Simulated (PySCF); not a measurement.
This PySCF input asks for the NMR shieldings of `InChI=1S/C4H8F3NSi/c5-3(6)4(7)2(1-8)9-4/h2-3H,1,8-9H2/t2-,4+/m0/s1`; the geometry comes from GFN2-xTB.

```python
import basis_set_exchange as bse
import numpy as np
from pyscf import gto, dft
from pyscf.prop import nmr

atoms = """
N     2.589866    0.122794    0.375825
C     1.470275   -0.253238   -0.476729
C     0.277062    0.614737   -0.135347
Si   -0.413481    0.587133    1.628209
C    -1.099534   -0.058063   -0.036176
F    -1.101143   -1.415652   -0.302653
C    -2.257916    0.567427   -0.771482
F    -3.377037    0.598323    0.005900
F    -2.015241    1.861521   -1.088544
H     2.867475    1.080439    0.185753
H     3.390040   -0.473290    0.193450
H     1.692931   -0.168481   -1.554317
H     1.238403   -1.299395   -0.264634
H     0.263471    1.547508   -0.689157
H     0.052922   -0.460704    2.506426
H    -1.069959    1.785865    2.108441
H    -2.515135    0.024569   -1.694874
"""
names = dict.fromkeys(["N", "C", "Si", "F", "H"], "pcSseg-1")
basis = {el: gto.basis.parse(bse.get_basis(n, elements=[el], fmt="nwchem")) for el, n in names.items()}
mol = gto.M(atom=atoms, basis=basis, charge=0, verbose=0)
mf = dft.RKS(mol, xc="PBE0")
mf.grids.level = 2
mf.grids.alignment = dft.numint.BLKSIZE   # the property module wants whole blocks of grid points
mf.conv_tol = 1e-9
mf.kernel()

calc = nmr.RKS(mf)   # GIAO
C = mf.mo_coeff
Co = C[:, mf.mo_occ > 0]
resp = mf.gen_response(singlet=True, hermi=2)
def vind(x):   # induced exchange potential for any number of trial vectors
    d = np.einsum("pi,xij,qj->xpq", C, 2 * x.reshape(-1, C.shape[1], Co.shape[1]), Co, optimize=True)
    return np.einsum("xpq,pi,qj->xij", resp(d - d.transpose(0, 2, 1)), C, Co, optimize=True).ravel()
mo1, _ = nmr.rhf.solve_mo1(calc, with_cphf=vind)
sigma = calc.kernel(mo1)
for i, s in enumerate(sigma):   # ppm
    w = np.linalg.eigvalsh((s + s.T) / 2)
    print("%2d %-2s iso %8.1f  s11 %8.1f  s22 %8.1f  s33 %8.1f" % (i, mol.atom_pure_symbol(i), w.mean(), *w))
```

Problem. What are the results?

Solution. 
```
 0 N  iso    218.4  s11    178.6  s22    221.3  s33    255.2
 1 C  iso    148.6  s11    127.2  s22    144.6  s33    173.9
 2 C  iso    157.8  s11    117.8  s22    158.2  s33    197.5
 3 Si iso    486.7  s11    378.8  s22    417.1  s33    664.1
 4 C  iso     92.1  s11     43.2  s22     79.1  s33    153.9
 5 F  iso    415.5  s11    349.7  s22    424.0  s33    472.8
 6 C  iso     62.1  s11     42.5  s22     68.5  s33     75.4
 7 F  iso    288.3  s11    200.3  s22    318.4  s33    346.2
 8 F  iso    316.9  s11    213.5  s22    334.3  s33    402.8
 9 H  iso     31.0  s11     24.5  s22     29.2  s33     39.2
10 H  iso     30.5  s11     22.8  s22     26.5  s33     42.1
11 H  iso     28.0  s11     21.5  s22     28.1  s33     34.3
12 H  iso     29.0  s11     23.1  s22     30.8  s33     33.2
13 H  iso     29.5  s11     23.7  s22     29.2  s33     35.6
14 H  iso     28.5  s11     23.8  s22     26.5  s33     35.3
15 H  iso     28.7  s11     23.6  s22     26.3  s33     36.1
16 H  iso     25.0  s11     23.0  s22     24.1  s33     27.9
```

These numbers come from an equivalent density-fitted implementation of the same equations, which agrees with the script to about 0.01 ppm for H and up to a few tenths of a ppm for heavy atoms, so last digits may differ.

Problem. Turn these shieldings into chemical shifts. Shifts are taken against calculated references (same method and geometry level): ¹⁵N (σref 267.73) against NH3; ¹³C (σref 186.93) and ²⁹Si (σref 349.16) and ¹H (σref 31.72) vs TMS; CFCl3 for ¹⁹F (σref 170.95).

Solution. Averaging equivalent atoms: N 0: 49.4; C 6: 124.8; C 4: 94.8; C 1: 38.4; C 2: 29.1; Si 3: -137.5; F 7: -117.4; F 8: -145.9; F 5: -244.6; H 16: 6.76; H 11: 3.76; H 14: 3.19; H 15: 3.02; H 12: 2.70; H 13: 2.21; H 9/10: 1.00 ppm. Unscaled 19F shifts against computed CFCl3 carry errors that often reach 10 to 50 ppm. Experimental scales use liquid or dissolved standards, which lie at an offset from isolated NH3 (liquid NH3: subtract about 20 ppm).

Size and cost of the density-fitted run: 200 basis functions, 65 s wall time on 1 thread of an Arm Neoverse N1, shared host; peak memory 0.89 GiB.
